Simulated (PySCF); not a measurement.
## Gas-phase basicity (−ΔG): calculation against experiment

Level of theory: ωB97X-D3(BJ)/def2-TZVP single points in PySCF, grid level 2; every species was optimised with PBE0-D3(BJ)/def2-SVP. Thermal corrections: PBE0-D3(BJ)/def2-SVP frequencies, unscaled, ideal gas at 298.15 K and 1 bar, quasi-RRHO entropy.

```jsonl
{"molecule": "sulfuric acid, O=S(=O)(O)O (H2O4S)", "computed / kJ/mol": "696", "measured / kJ/mol": "667", "difference": "29"}
{"molecule": "methanethiol, CS (CH4S)", "computed / kJ/mol": "758", "measured / kJ/mol": "742", "difference": "16"}
{"molecule": "CSCC#N (C3H5NS)", "computed / kJ/mol": "769", "measured / kJ/mol": "754", "difference": "15"}
{"molecule": "isobutyraldehyde, CC(C)C=O (C4H8O)", "computed / kJ/mol": "773", "measured / kJ/mol": "766", "difference": "7"}
{"molecule": "3-fluorophenylacetylene, C#Cc1cccc(F)c1 (C8H5F)", "computed / kJ/mol": "807", "measured / kJ/mol": "776", "difference": "30"}
{"molecule": "c1cc[nH]c1 (C4H5N)", "computed / kJ/mol": "859", "measured / kJ/mol": "844", "difference": "16"}
{"molecule": "4-aminopyrazole, Nc1cn[nH]c1 (C3H5N3)", "computed / kJ/mol": "898", "measured / kJ/mol": "874", "difference": "24"}
{"molecule": "imidazole, c1c[nH]cn1 (C3H4N2)", "computed / kJ/mol": "925", "measured / kJ/mol": "909", "difference": "16"}
```

Measured values: NIST Chemistry WebBook, evaluated or the median of agreeing entries. Evaluated proton affinities, basicities and acidities carry uncertainties of about 8 kJ/mol, some more. Mean signed difference 19.0 kJ/mol, mean absolute 19.0 kJ/mol, over these rows.

sulfuric acid, 3-fluorophenylacetylene: the gap is larger than usual, and may come from another state, site, conformer or species, from the functional or basis, or from an outlying measurement.

Question: What do calculation and experiment give for pyrazine, `c1cnccn1` (C4H4N2)?

Answer: Computed 857 kJ/mol, measured 847 kJ/mol.

Differences come from unrounded values, so a last digit can differ from that of the printed terms.

Timing: 9 timed runs behind this (inputs of 6 to 14 atoms) took 66 s to 76 min of wall time each (median 7.2 min), on one thread of various AMD EPYC, Arm Neoverse and Intel Xeon processors. The hosts were shared, so the times are rough.
